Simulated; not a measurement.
Results of a calculation; reference values are marked as such.
All-electron atom: the chlorine ion Cl4+ in [Ne] 3s2 3d1 (not the ground configuration).

Code: a radial shooting solver on a logarithmic mesh with Libxc functionals. Model: scalar-relativistic Kohn-Sham, revPBE, spin-polarised, spherical densities, finite nucleus; open shells are filled with parallel spins first; Fermi nuclear charge, rms radius 3.3654 fm.

Energy parts (hartree):
total: -456.04791
kinetic: 458.24176
electron-nucleus: -1057.01301
Hartree: 169.07239
exchange-correlation: -26.34905

Orbitals (lengths in bohr, moments of r in powers of bohr):
orbital	occ.	eigenvalue (hartree)	<r>	<1/r>
1s up	1	-103.6985	0.09092	16.68
1s down	1	-103.6992	0.09092	16.68
2s up	1	-11.70217	0.4420	3.323
2s down	1	-11.69325	0.4416	3.326
2p up	3	-9.46813	0.4040	3.223
2p down	3	-9.46089	0.4034	3.226
3s up	1	-2.76525	1.349	1.029
3s down	1	-2.70024	1.349	1.031
3p up	0	-2.23968	1.440	0.9411
3p down	0	-2.17560	1.443	0.9409
3d up	1	-1.49817	1.609	0.7541
3d down	0	-1.43856	1.622	0.7508
4s up	0	-1.10841	2.984	0.4621

The highest occupied level is 3d up at -40.767 eV. The configuration is held as typed, so some empty levels lie below it. The density falls to 0.001 e/bohr^3 at r = 2.98 bohr.

Run on one thread of a shared host, so times are rough (Arm Neoverse V2): 0.11 s of CPU time, 0.11 s wall, 16 iterations on 2189 mesh points.
